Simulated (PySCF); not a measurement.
Screening by computed properties: pick the candidate that meets the target.

Each SMILES stands for a single optimised conformer of the isolated species, non-relativistic unless stated. Electronic properties by PySCF.

The conformers computed, where there is a choice (atom-mapped SMILES and torsion angles):
- `[CH3:1][O:2][CH2:3][P:4]([CH3:5])[CH:6]([CH3:7])[CH3:8]`: C1–O2–C3–P4 -178°, O2–C3–P4–C5 54°, C3–P4–C6–C7 172°
- `[OH:1][c:2]1[cH:3][n:4][c:5]([CH2:6][CH2:7][SiH3:8])[o:9]1`: N4–C5–C6–C7 -102°, C5–C6–C7–Si8 -57°, H–O1–C2–C3 178°
- `[CH3:1][CH2:2][O:3][C@@H:4]1[CH:5]=[CH:6][CH2:7]1`: C1–C2–O3–C4 -71°, C2–O3–C4–C5 -168°
- `[CH2:1]=[C:2]([O:3][CH3:4])[CH:5]1[CH2:6][CH2:7]1`: C1–C2–O3–C4 0°, C1–C2–C5–C6 -36°
- `[CH3:1][C:2]([CH3:3])([CH3:4])[P@@:5]([CH3:6])(=[O:7])[OH:8]`: C1–C2–P5–C6 -67°, H–O8–P5–C2 -121°
- `[CH:1]#[C:2][CH2:3][Si@:4]([CH3:5])([C:6]#[N:7])[C:8](=[O:9])[OH:10]`: C2–C3–Si4–C5 53°, C3–Si4–C8–O9 1°, H–O10–C8–Si4 -179°
- `[CH2:1]=[N:2][SiH2:3][CH:4]1[CH2:5][CH2:6]1`: C1–N2–Si3–C4 -123°, N2–Si3–C4–C5 119°
- `[CH3:1][O:2][CH2:3][CH2:4][c:5]1[n:6][cH:7][s:8][n:9]1`: C1–O2–C3–C4 -75°, O2–C3–C4–C5 -177°, C3–C4–C5–N6 -74°

Question: Wanted: dipole moment between 1 D and 2.4 D (PBE0/pcSseg-1) and HOMO–LUMO gap above 7.6 eV (PBE0/pcSseg-1), at GFN2-xTB geometries. Which candidate meets both?
A. `C#CC[Si@](C)(C#N)C(=O)O`
B. `C=C(OC)C1CC1`
C. `CC(C)(C)[P@@](C)(=O)O`
D. `Oc1cnc(CC[SiH3])o1`
E. `CCO[C@@H]1C=CC1`
F. `COCP(C)C(C)C`

Answer: F. Computed values:
```csv
species,dipole moment,HOMO–LUMO gap
C=C(OC)C1CC1,0.51 D,7.28 eV
CCO[C@@H]1C=CC1,1.32 D,7.42 eV
COCP(C)C(C)C,1.62 D,7.79 eV
Oc1cnc(CC[SiH3])o1,2.28 D,6.51 eV
CC(C)(C)[P@@](C)(=O)O,2.57 D,8.58 eV
C#CC[Si@](C)(C#N)C(=O)O,3.71 D,6.64 eV
```

Question: Wanted: smallest rotational constant below 0.8 GHz (GFN2-xTB) and HOMO energy below -7 eV (PBE0/pcSseg-1), at GFN2-xTB geometries. Which candidate meets both?
A. `C=N[SiH2]C1CC1`
B. `CCO[C@@H]1C=CC1`
C. `Oc1cnc(CC[SiH3])o1`
D. `COCP(C)C(C)C`
E. `C(Cc1ncsn1)OC`

Answer: E. Computed values:
```
           species  smallest rotational constant  HOMO energy
     C(Cc1ncsn1)OC                     0.571 GHz     -7.31 eV
Oc1cnc(CC[SiH3])o1                     0.764 GHz     -6.34 eV
      COCP(C)C(C)C                     0.925 GHz     -6.52 eV
    C=N[SiH2]C1CC1                     1.367 GHz     -6.88 eV
   CCO[C@@H]1C=CC1                     1.459 GHz     -7.11 eV
```

Timing: 8 timed runs behind this (PBE0/pcSseg-1 NMR shielding; inputs of 15 to 23 atoms) took 15 s to 2.4 min of wall time each (median 75 s), on one thread of various AMD EPYC, Arm Neoverse and Intel Xeon processors (where recorded). Some hosts were shared with other jobs, which can slow a run.
